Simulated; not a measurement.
Basis-set extrapolation for C2H3Cl2FO2Si, SMILES `CC(=O)O[Si](F)(Cl)Cl` (PBE0-D4/def2-TZVP geometry, frozen core). Multiplicity 1, RHF reference.

|  | def2-TZVPP | def2-QZVPP |
| --- | --- | --- |
| HF | -1535.016660 | -1535.066857 |
| MP2 correlation | -1.514795 | -1.646955 |
| CCSD(T) correlation | -1.621107 | not run |

Energies in hartree. Use E(X) = E(∞) + A·exp(−7.88·√X) for Hartree–Fock and E(X) = E(∞) + B·X^(−2.97) for correlation, with X = 3 and 4, and add CCSD(T) minus MP2 of the smaller set to the MP2 limit.

Question: What is the CCSD(T) energy at the basis-set limit?

Answer: HF limit: -1535.066857 + (-0.050197) × 0.13774 = -1535.07377. MP2 limit: -1.646955 + (-0.132160) × 0.74074 = -1.74485. Higher-order term: -1.621107 − (-1.514795) = -0.10631. Total: -1536.92493 hartree, 753.9 kJ/mol below CCSD(T)/def2-TZVPP.

Wall-clock time of a run on this molecule: PBE0-D4/def2-TZVP vibrational analysis, 2.8 min. It ran on one NVIDIA H100 GPU, with 2 threads (processor not recorded). Shared GPU; development build.
